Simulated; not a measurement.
A short molecular-dynamics run on C₂H₅BClFO, SMILES `CCOB(F)Cl`.

```yaml
crystal:
  periodic: [false, false, false]
  atoms:
    - {symbol: C, position_ang: [0.215474, -1.427896, 0.105696]}
    - {symbol: C, position_ang: [0.814542, -0.064591, -0.132567]}
    - {symbol: O, position_ang: [-0.107080, 0.780804, -0.815249]}
    - {symbol: B, position_ang: [-0.975874, 1.599302, -0.222839]}
    - {symbol: F, position_ang: [-1.793997, 2.307486, -0.979367]}
    - {symbol: Cl, position_ang: [-1.099558, 1.801232, 1.527903]}
    - {symbol: H, position_ang: [-0.102237, -1.880135, -0.835481]}
    - {symbol: H, position_ang: [-0.647917, -1.362453, 0.771121]}
    - {symbol: H, position_ang: [0.955216, -2.083183, 0.571065]}
    - {symbol: H, position_ang: [1.115185, 0.402347, 0.808816]}
    - {symbol: H, position_ang: [1.691747, -0.129811, -0.778698]}
basis:
  gaussian: {orbitals: def2-SVP}
hamiltonian: {xc: {name: PBE}}
md: {timestep: 0.5 fs, n_steps: 50, ensemble: nve, temperature: 1000, initial_velocities: maxwell_boltzmann, seed: 428}
```

```sh
$ dft run in.yaml --threads 4 --pin off --events-out ev --progress --plain --max-ram 10444MiB
```

```json
{"step": "0", "time (fs)": "0.0", "potential energy (eV)": "-20099.0489", "kinetic (eV)": "1.1633", "T (K)": "1000", "conserved (eV)": "-20097.8856"}
{"step": "1", "time (fs)": "0.5", "potential energy (eV)": "-20099.0381", "kinetic (eV)": "1.1530", "T (K)": "991", "conserved (eV)": "-20097.8852"}
{"step": "2", "time (fs)": "1.0", "potential energy (eV)": "-20098.9782", "kinetic (eV)": "1.0942", "T (K)": "941", "conserved (eV)": "-20097.8840"}
{"step": "3", "time (fs)": "1.5", "potential energy (eV)": "-20098.8854", "kinetic (eV)": "1.0027", "T (K)": "862", "conserved (eV)": "-20097.8827"}
{"step": "4", "time (fs)": "2.0", "potential energy (eV)": "-20098.7796", "kinetic (eV)": "0.8979", "T (K)": "772", "conserved (eV)": "-20097.8817"}
{"step": "5", "time (fs)": "2.5", "potential energy (eV)": "-20098.6774", "kinetic (eV)": "0.7965", "T (K)": "685", "conserved (eV)": "-20097.8810"}
{"step": "6", "time (fs)": "3.0", "potential energy (eV)": "-20098.5901", "kinetic (eV)": "0.7095", "T (K)": "610", "conserved (eV)": "-20097.8806"}
{"step": "7", "time (fs)": "3.5", "potential energy (eV)": "-20098.5234", "kinetic (eV)": "0.6430", "T (K)": "553", "conserved (eV)": "-20097.8805"}
{"step": "8", "time (fs)": "4.0", "potential energy (eV)": "-20098.4796", "kinetic (eV)": "0.5991", "T (K)": "515", "conserved (eV)": "-20097.8805"}
{"step": "9", "time (fs)": "4.5", "potential energy (eV)": "-20098.4583", "kinetic (eV)": "0.5777", "T (K)": "497", "conserved (eV)": "-20097.8806"}
{"step": "10", "time (fs)": "5.0", "potential energy (eV)": "-20098.4570", "kinetic (eV)": "0.5761", "T (K)": "495", "conserved (eV)": "-20097.8810"}
{"step": "11", "time (fs)": "5.5", "potential energy (eV)": "-20098.4701", "kinetic (eV)": "0.5886", "T (K)": "506", "conserved (eV)": "-20097.8815"}
{"step": "12", "time (fs)": "6.0", "potential energy (eV)": "-20098.4890", "kinetic (eV)": "0.6067", "T (K)": "522", "conserved (eV)": "-20097.8822"}
{"step": "13", "time (fs)": "6.5", "potential energy (eV)": "-20098.5030", "kinetic (eV)": "0.6201", "T (K)": "533", "conserved (eV)": "-20097.8829"}
{"step": "14", "time (fs)": "7.0", "potential energy (eV)": "-20098.5031", "kinetic (eV)": "0.6199", "T (K)": "533", "conserved (eV)": "-20097.8832"}
{"step": "15", "time (fs)": "7.5", "potential energy (eV)": "-20098.4869", "kinetic (eV)": "0.6042", "T (K)": "519", "conserved (eV)": "-20097.8827"}
{"step": "16", "time (fs)": "8.0", "potential energy (eV)": "-20098.4632", "kinetic (eV)": "0.5817", "T (K)": "500", "conserved (eV)": "-20097.8815"}
{"step": "17", "time (fs)": "8.5", "potential energy (eV)": "-20098.4513", "kinetic (eV)": "0.5712", "T (K)": "491", "conserved (eV)": "-20097.8801"}
{"step": "18", "time (fs)": "9.0", "potential energy (eV)": "-20098.4723", "kinetic (eV)": "0.5928", "T (K)": "510", "conserved (eV)": "-20097.8795"}
{"step": "19", "time (fs)": "9.5", "potential energy (eV)": "-20098.5357", "kinetic (eV)": "0.6555", "T (K)": "563", "conserved (eV)": "-20097.8802"}
{"step": "20", "time (fs)": "10.0", "potential energy (eV)": "-20098.6303", "kinetic (eV)": "0.7483", "T (K)": "643", "conserved (eV)": "-20097.8820"}
{"step": "21", "time (fs)": "10.5", "potential energy (eV)": "-20098.7282", "kinetic (eV)": "0.8442", "T (K)": "726", "conserved (eV)": "-20097.8840"}
{"step": "22", "time (fs)": "11.0", "potential energy (eV)": "-20098.7991", "kinetic (eV)": "0.9139", "T (K)": "786", "conserved (eV)": "-20097.8851"}
{"step": "23", "time (fs)": "11.5", "potential energy (eV)": "-20098.8239", "kinetic (eV)": "0.9387", "T (K)": "807", "conserved (eV)": "-20097.8852"}
{"step": "24", "time (fs)": "12.0", "potential energy (eV)": "-20098.8011", "kinetic (eV)": "0.9168", "T (K)": "788", "conserved (eV)": "-20097.8843"}
{"step": "25", "time (fs)": "12.5", "potential energy (eV)": "-20098.7429", "kinetic (eV)": "0.8598", "T (K)": "739", "conserved (eV)": "-20097.8830"}
{"step": "26", "time (fs)": "13.0", "potential energy (eV)": "-20098.6677", "kinetic (eV)": "0.7858", "T (K)": "675", "conserved (eV)": "-20097.8819"}
{"step": "27", "time (fs)": "13.5", "potential energy (eV)": "-20098.5926", "kinetic (eV)": "0.7115", "T (K)": "612", "conserved (eV)": "-20097.8812"}
{"step": "28", "time (fs)": "14.0", "potential energy (eV)": "-20098.5292", "kinetic (eV)": "0.6483", "T (K)": "557", "conserved (eV)": "-20097.8808"}
{"step": "29", "time (fs)": "14.5", "potential energy (eV)": "-20098.4830", "kinetic (eV)": "0.6022", "T (K)": "518", "conserved (eV)": "-20097.8807"}
{"step": "30", "time (fs)": "15.0", "potential energy (eV)": "-20098.4554", "kinetic (eV)": "0.5746", "T (K)": "494", "conserved (eV)": "-20097.8808"}
{"step": "31", "time (fs)": "15.5", "potential energy (eV)": "-20098.4453", "kinetic (eV)": "0.5643", "T (K)": "485", "conserved (eV)": "-20097.8810"}
{"step": "32", "time (fs)": "16.0", "potential energy (eV)": "-20098.4494", "kinetic (eV)": "0.5680", "T (K)": "488", "conserved (eV)": "-20097.8813"}
{"step": "33", "time (fs)": "16.5", "potential energy (eV)": "-20098.4621", "kinetic (eV)": "0.5803", "T (K)": "499", "conserved (eV)": "-20097.8819"}
{"step": "34", "time (fs)": "17.0", "potential energy (eV)": "-20098.4756", "kinetic (eV)": "0.5931", "T (K)": "510", "conserved (eV)": "-20097.8825"}
{"step": "35", "time (fs)": "17.5", "potential energy (eV)": "-20098.4801", "kinetic (eV)": "0.5970", "T (K)": "513", "conserved (eV)": "-20097.8831"}
{"step": "36", "time (fs)": "18.0", "potential energy (eV)": "-20098.4675", "kinetic (eV)": "0.5842", "T (K)": "502", "conserved (eV)": "-20097.8834"}
{"step": "37", "time (fs)": "18.5", "potential energy (eV)": "-20098.4359", "kinetic (eV)": "0.5530", "T (K)": "475", "conserved (eV)": "-20097.8829"}
{"step": "38", "time (fs)": "19.0", "potential energy (eV)": "-20098.3943", "kinetic (eV)": "0.5125", "T (K)": "441", "conserved (eV)": "-20097.8817"}
{"step": "39", "time (fs)": "19.5", "potential energy (eV)": "-20098.3622", "kinetic (eV)": "0.4819", "T (K)": "414", "conserved (eV)": "-20097.8803"}
{"step": "40", "time (fs)": "20.0", "potential energy (eV)": "-20098.3626", "kinetic (eV)": "0.4832", "T (K)": "415", "conserved (eV)": "-20097.8794"}
{"step": "41", "time (fs)": "20.5", "potential energy (eV)": "-20098.4085", "kinetic (eV)": "0.5287", "T (K)": "454", "conserved (eV)": "-20097.8799"}
{"step": "42", "time (fs)": "21.0", "potential energy (eV)": "-20098.4932", "kinetic (eV)": "0.6117", "T (K)": "526", "conserved (eV)": "-20097.8814"}
{"step": "43", "time (fs)": "21.5", "potential energy (eV)": "-20098.5925", "kinetic (eV)": "0.7093", "T (K)": "610", "conserved (eV)": "-20097.8832"}
{"step": "44", "time (fs)": "22.0", "potential energy (eV)": "-20098.6782", "kinetic (eV)": "0.7938", "T (K)": "682", "conserved (eV)": "-20097.8844"}
{"step": "45", "time (fs)": "22.5", "potential energy (eV)": "-20098.7310", "kinetic (eV)": "0.8465", "T (K)": "728", "conserved (eV)": "-20097.8845"}
{"step": "46", "time (fs)": "23.0", "potential energy (eV)": "-20098.7472", "kinetic (eV)": "0.8633", "T (K)": "742", "conserved (eV)": "-20097.8839"}
{"step": "47", "time (fs)": "23.5", "potential energy (eV)": "-20098.7341", "kinetic (eV)": "0.8510", "T (K)": "732", "conserved (eV)": "-20097.8831"}
{"step": "48", "time (fs)": "24.0", "potential energy (eV)": "-20098.7032", "kinetic (eV)": "0.8207", "T (K)": "705", "conserved (eV)": "-20097.8825"}
{"step": "49", "time (fs)": "24.5", "potential energy (eV)": "-20098.6636", "kinetic (eV)": "0.7815", "T (K)": "672", "conserved (eV)": "-20097.8822"}
{"step": "50", "time (fs)": "25.0", "potential energy (eV)": "-20098.6205", "kinetic (eV)": "0.7385", "T (K)": "635", "conserved (eV)": "-20097.8820"}
```

Velocities are drawn at the set temperature; a run this short doesn't reach equilibrium.

Frames (Å, forces in eV/Å):

```xyz
11
time=0.0 fs
C     0.215   -1.428    0.106    0.151    0.189   -0.021
C     0.815   -0.065   -0.133   -0.340   -0.064   -0.144
O    -0.107    0.781   -0.815    0.203   -0.146   -0.376
B    -0.976    1.599   -0.223   -0.072    0.076    0.210
F    -1.794    2.307   -0.979   -0.379    0.320   -0.374
Cl   -1.100    1.801    1.528   -0.004    0.027    0.402
H    -0.102   -1.880   -0.835   -0.172   -0.251   -0.474
H    -0.648   -1.362    0.771   -0.434    0.026    0.342
H     0.955   -2.083    0.571    0.351   -0.360    0.235
H     1.115    0.402    0.809    0.182    0.245    0.522
H     1.692   -0.130   -0.779    0.515   -0.062   -0.322
11
time=1.5 fs
C     0.207   -1.412    0.109    0.706   -1.446    1.303
C     0.828   -0.067   -0.137    0.718   -0.501   -2.114
O    -0.109    0.796   -0.824    1.511   -1.190   -0.256
B    -0.964    1.584   -0.218   -1.180    1.164    0.244
F    -1.796    2.302   -0.981   -0.032   -0.007    0.018
Cl   -1.104    1.803    1.532    0.053   -0.050    0.322
H    -0.131   -1.900   -0.790   -0.250   -0.295   -1.127
H    -0.681   -1.386    0.768    0.002    0.344    0.185
H     0.920   -2.180    0.598   -0.545    1.112   -0.482
H     1.181    0.356    0.778    0.209    0.877    1.296
H     1.766   -0.138   -0.814   -1.193   -0.009    0.610
11
time=3.0 fs
C     0.200   -1.399    0.114    0.273   -2.806    1.463
C     0.843   -0.070   -0.145    1.271   -0.367   -2.215
O    -0.110    0.809   -0.834    2.557   -1.993   -0.197
B    -0.955    1.572   -0.212   -2.058    2.010    0.299
F    -1.799    2.297   -0.984    0.230   -0.258    0.331
Cl   -1.108    1.804    1.536    0.100   -0.116    0.243
H    -0.165   -1.925   -0.767   -0.048    0.056   -0.945
H    -0.715   -1.402    0.768    0.480    0.620   -0.021
H     0.873   -2.255    0.615   -0.734    1.966   -0.776
H     1.251    0.326    0.773   -0.119    0.893    0.913
H     1.816   -0.147   -0.837   -1.952   -0.005    0.905
11
time=4.5 fs
C     0.193   -1.390    0.121   -0.490   -3.504    0.758
C     0.860   -0.073   -0.157    1.360    0.018   -1.060
O    -0.107    0.820   -0.843    3.121   -2.383   -0.068
B    -0.950    1.563   -0.206   -2.469    2.411    0.224
F    -1.801    2.292   -0.985    0.382   -0.413    0.546
Cl   -1.112    1.806    1.541    0.133   -0.167    0.181
H    -0.199   -1.949   -0.765    0.286    0.609   -0.334
H    -0.738   -1.405    0.768    0.711    0.816   -0.118
H     0.812   -2.288    0.616   -0.418    2.110   -0.696
H     1.318    0.316    0.786   -0.720    0.545   -0.125
H     1.826   -0.156   -0.841   -1.897   -0.042    0.691
11
time=6.0 fs
C     0.185   -1.388    0.130   -1.117   -3.004   -0.316
C     0.880   -0.077   -0.171    0.435    0.257    0.447
O    -0.100    0.827   -0.853    3.133   -2.321    0.242
B    -0.950    1.559   -0.199   -2.316    2.305   -0.075
F    -1.803    2.286   -0.986    0.425   -0.471    0.665
Cl   -1.116    1.807    1.545    0.150   -0.200    0.144
H    -0.228   -1.960   -0.769    0.500    0.983    0.130
H    -0.747   -1.390    0.766    0.588    0.908   -0.047
H     0.743   -2.277    0.603    0.310    1.441   -0.240
H     1.370    0.318    0.797   -1.147    0.241   -0.884
H     1.796   -0.165   -0.831   -0.961   -0.140   -0.066
11
time=7.5 fs
C     0.176   -1.391    0.138   -1.604   -1.074   -1.614
C     0.900   -0.080   -0.184   -1.611    0.344    2.030
O    -0.088    0.831   -0.862    2.676   -1.908    0.715
B    -0.954    1.560   -0.193   -1.690    1.796   -0.549
F    -1.804    2.279   -0.987    0.372   -0.442    0.692
Cl   -1.120    1.808    1.550    0.155   -0.219    0.126
H    -0.246   -1.951   -0.771    0.501    1.023    0.258
H    -0.744   -1.357    0.763    0.186    0.898    0.168
H     0.680   -2.236    0.585    1.423   -0.181    0.648
H     1.398    0.325    0.791   -1.214    0.100   -1.105
H     1.746   -0.178   -0.823    0.806   -0.337   -1.370
11
time=9.0 fs
C     0.163   -1.396    0.144   -1.664    1.110   -2.438
C     0.917   -0.083   -0.193   -3.142    0.232    2.535
O    -0.073    0.833   -0.871    1.914   -1.314    1.228
B    -0.962    1.564   -0.187   -0.794    1.075   -1.040
F    -1.805    2.272   -0.986    0.237   -0.338    0.629
Cl   -1.123    1.809    1.555    0.151   -0.226    0.111
H    -0.254   -1.920   -0.769    0.303    0.733    0.052
H    -0.737   -1.303    0.764   -0.211    0.783    0.382
H     0.649   -2.200    0.581    2.254   -1.698    1.441
H     1.400    0.334    0.761   -0.914    0.137   -0.793
H     1.713   -0.199   -0.845    1.865   -0.492   -2.108
11
time=10.5 fs
C     0.148   -1.399    0.145   -0.547    1.445   -1.499
C     0.929   -0.085   -0.199   -2.684   -0.352    0.611
O    -0.056    0.833   -0.877    1.027   -0.688    1.646
B    -0.971    1.571   -0.184    0.166    0.313   -1.381
F    -1.805    2.265   -0.985    0.038   -0.174    0.479
Cl   -1.127    1.810    1.559    0.143   -0.226    0.074
H    -0.255   -1.874   -0.765   -0.038    0.198   -0.425
H    -0.733   -1.234    0.773   -0.256    0.519    0.380
H     0.663   -2.196    0.606    1.609   -1.112    1.031
H     1.383    0.346    0.715   -0.278    0.380    0.050
H     1.717   -0.229   -0.908    0.819   -0.304   -0.966
11
time=12.0 fs
C     0.132   -1.400    0.144    0.971    0.819    0.442
C     0.936   -0.088   -0.203   -1.791   -1.111   -1.985
O    -0.037    0.832   -0.882    0.174   -0.142    1.872
B    -0.980    1.578   -0.183    1.054   -0.384   -1.476
F    -1.806    2.257   -0.983   -0.202    0.030    0.252
Cl   -1.131    1.811    1.564    0.138   -0.224   -0.004
H    -0.258   -1.823   -0.771   -0.355   -0.328   -0.834
H    -0.734   -1.153    0.789    0.079    0.085    0.093
H     0.710   -2.215    0.652    0.093    0.506   -0.118
H     1.360    0.367    0.670    0.445    0.676    1.003
H     1.737   -0.265   -0.991   -0.606    0.073    0.754
11
time=13.5 fs
C     0.117   -1.399    0.143    1.724    0.614    1.507
C     0.939   -0.092   -0.210   -1.182   -1.258   -2.917
O    -0.017    0.831   -0.884   -0.573    0.293    1.879
B    -0.987    1.584   -0.186    1.796   -0.967   -1.328
F    -1.807    2.250   -0.981   -0.451    0.244   -0.021
Cl   -1.134    1.812    1.569    0.140   -0.224   -0.130
H    -0.267   -1.779   -0.794   -0.403   -0.536   -0.608
H    -0.734   -1.071    0.807    0.462   -0.422   -0.280
H     0.760   -2.224    0.696   -1.022    1.401   -0.935
H     1.346    0.402    0.646    0.724    0.511    1.086
H     1.746   -0.300   -1.059   -1.217    0.344    1.746
11
time=15.0 fs
C     0.105   -1.397    0.145    1.766    0.779    1.258
C     0.941   -0.099   -0.223   -0.677   -0.602   -2.027
O     0.001    0.830   -0.883   -1.202    0.644    1.705
B    -0.990    1.588   -0.191    2.346   -1.404   -1.017
F    -1.808    2.243   -0.979   -0.662    0.429   -0.290
Cl   -1.138    1.812    1.574    0.154   -0.231   -0.296
H    -0.285   -1.746   -0.828   -0.182   -0.454    0.244
H    -0.724   -0.998    0.820    0.597   -0.829   -0.492
H     0.789   -2.204    0.721   -1.488    1.481   -1.222
H     1.347    0.447    0.643    0.487   -0.255    0.212
H     1.730   -0.328   -1.091   -1.138    0.442    1.926
11
time=16.5 fs
C     0.097   -1.394    0.149    1.451    1.278    0.274
C     0.941   -0.107   -0.239   -0.667    0.290   -0.353
O     0.018    0.830   -0.880   -1.697    0.934    1.415
B    -0.989    1.590   -0.198    2.655   -1.656   -0.648
F    -1.810    2.236   -0.978   -0.782    0.540   -0.491
Cl   -1.141    1.812    1.578    0.181   -0.249   -0.489
H    -0.306   -1.722   -0.858    0.067   -0.338    1.069
H    -0.702   -0.942    0.822    0.402   -1.007   -0.433
H     0.787   -2.153    0.720   -1.323    0.912   -1.010
H     1.358    0.486    0.645    0.175   -1.042   -0.646
H     1.690   -0.347   -1.083   -0.463    0.337    1.312
11
time=18.0 fs
C     0.091   -1.388    0.154    0.759    2.264   -1.107
C     0.940   -0.115   -0.256   -1.477    1.069    1.652
O     0.033    0.832   -0.876   -2.029    1.153    1.059
B    -0.982    1.588   -0.206    2.670   -1.679   -0.310
F    -1.813    2.230   -0.977   -0.758    0.536   -0.570
Cl   -1.144    1.813    1.583    0.222   -0.277   -0.690
H    -0.327   -1.706   -0.865    0.180   -0.319    1.408
H    -0.672   -0.907    0.815   -0.083   -0.895   -0.101
H     0.758   -2.084    0.699   -0.369   -0.373   -0.186
H     1.373    0.503    0.634    0.024   -1.439   -0.972
H     1.642   -0.359   -1.048    0.862   -0.041   -0.184
11
time=19.5 fs
C     0.087   -1.378    0.157   -0.135    3.462   -2.425
C     0.936   -0.121   -0.270   -2.395    1.442    3.066
O     0.045    0.834   -0.869   -2.155    1.266    0.671
B    -0.970    1.583   -0.215    2.345   -1.441   -0.039
F    -1.817    2.224   -0.976   -0.568    0.406   -0.505
Cl   -1.147    1.813    1.586    0.275   -0.315   -0.885
H    -0.343   -1.698   -0.843    0.090   -0.416    1.129
H    -0.643   -0.891    0.807   -0.703   -0.555    0.399
H     0.722   -2.023    0.674    1.105   -2.006    1.019
H     1.389    0.491    0.603    0.056   -1.361   -0.725
H     1.612   -0.372   -1.017    2.085   -0.482   -1.704
11
time=21.0 fs
C     0.082   -1.362    0.155    0.137    3.415   -2.052
C     0.929   -0.124   -0.278   -1.811    0.764    2.026
O     0.054    0.839   -0.862   -2.029    1.245    0.281
B    -0.953    1.575   -0.224    1.666   -0.942    0.189
F    -1.821    2.219   -0.976   -0.234    0.173   -0.323
Cl   -1.150    1.813    1.590    0.337   -0.359   -1.061
H    -0.359   -1.698   -0.797   -0.233   -0.631    0.261
H    -0.630   -0.887    0.807   -1.101   -0.244    0.772
H     0.707   -2.004    0.670    1.401   -2.272    1.245
H     1.406    0.449    0.557    0.301   -0.804    0.075
H     1.623   -0.394   -1.020    1.566   -0.346   -1.412
11
time=22.5 fs
C     0.078   -1.340    0.150    1.397    1.849    0.185
C     0.918   -0.126   -0.283   -0.310   -0.529   -0.461
O     0.060    0.845   -0.855   -1.588    1.053   -0.091
B    -0.933    1.566   -0.233    0.664   -0.214    0.442
F    -1.826    2.214   -0.977    0.184   -0.114   -0.083
Cl   -1.153    1.812    1.592    0.405   -0.403   -1.214
H    -0.379   -1.712   -0.747   -0.609   -0.857   -0.699
H    -0.639   -0.889    0.823   -0.899   -0.227    0.666
H     0.720   -2.030    0.690    0.146   -0.769    0.168
H     1.430    0.391    0.513    0.700   -0.003    1.102
H     1.667   -0.423   -1.051   -0.090    0.214   -0.016
11
time=24.0 fs
C     0.076   -1.315    0.145    1.467    0.004    1.852
C     0.906   -0.128   -0.289    1.024   -1.106   -1.813
O     0.064    0.853   -0.847   -0.823    0.664   -0.457
B    -0.912    1.555   -0.240   -0.572    0.662    0.784
F    -1.830    2.209   -0.978    0.609   -0.397    0.152
Cl   -1.155    1.812    1.594    0.474   -0.442   -1.340
H    -0.412   -1.744   -0.709   -0.547   -0.704   -0.796
H    -0.666   -0.897    0.852   -0.201   -0.388    0.126
H     0.737   -2.073    0.714   -0.892    0.709   -0.784
H     1.469    0.332    0.492    0.737    0.411    1.420
H     1.709   -0.448   -1.083   -1.277    0.587    0.856
11
time=25.0 fs
C     0.076   -1.298    0.144    0.693   -1.256    2.133
C     0.899   -0.131   -0.295    1.922   -0.891   -1.703
O     0.066    0.859   -0.843   -0.193    0.323   -0.712
B    -0.898    1.549   -0.245   -1.444    1.266    1.063
F    -1.833    2.206   -0.978    0.859   -0.556    0.282
Cl   -1.157    1.811    1.595    0.518   -0.463   -1.405
H    -0.440   -1.773   -0.694   -0.178   -0.285   -0.343
H    -0.688   -0.906    0.874    0.297   -0.437   -0.267
H     0.739   -2.095    0.722   -1.153    1.280   -1.071
H     1.504    0.297    0.494    0.325    0.347    0.990
H     1.724   -0.458   -1.096   -1.646    0.670    1.034
```

It took 50 s on 4 threads of an AMD EPYC 7B13 on a shared host, with 0.17 GiB of host memory at the peak.
